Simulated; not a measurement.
Results of a calculation; reference values are marked as such.
Cm XIII, 84 electrons, occupied as [Hg] 5f2 6p2. Code: a radial shooting solver on a logarithmic mesh with Libxc functionals. Model: Dirac Kohn-Sham, PBE, spin-unpolarised, spherical densities, point nucleus; open shells are shared between the two j in proportion to 2j + 1.

Spin-orbit splittings of the eigenvalues, e(l+1/2) - e(l-1/2), with zeta = 2 splitting/(2l+1) and mean radii in bohr:

| shell | occ. | splitting (eV) | zeta (eV) | <r> j=l-1/2 | <r> j=l+1/2 |
|---|---|---|---|---|---|
| 2p | 6 | 4744 | 3163 | 0.04253 | 0.05334 |
| 3p | 6 | 1106 | 737.1 | 0.1292 | 0.1486 |
| 3d | 10 | 218.4 | 87.37 | 0.1278 | 0.1334 |
| 4p | 6 | 294.9 | 196.6 | 0.2959 | 0.3334 |
| 4d | 10 | 53.41 | 21.36 | 0.3283 | 0.3393 |
| 4f | 14 | 14.46 | 4.130 | 0.3242 | 0.3295 |
| 5p | 6 | 75.25 | 50.17 | 0.6295 | 0.7041 |
| 5d | 10 | 11.77 | 4.708 | 0.7649 | 0.7881 |
| 5f | 2 | 2.183 | 0.6238 | 0.9549 | 0.9672 |
| 6p | 2 | 20.14 | 13.43 | 1.271 | 1.397 |
| 6d | 0 | 3.127 | 1.251 | 1.583 | 1.618 |

Timing: the run behind this took 0.18 s (wall time) on one thread (processor not recorded).
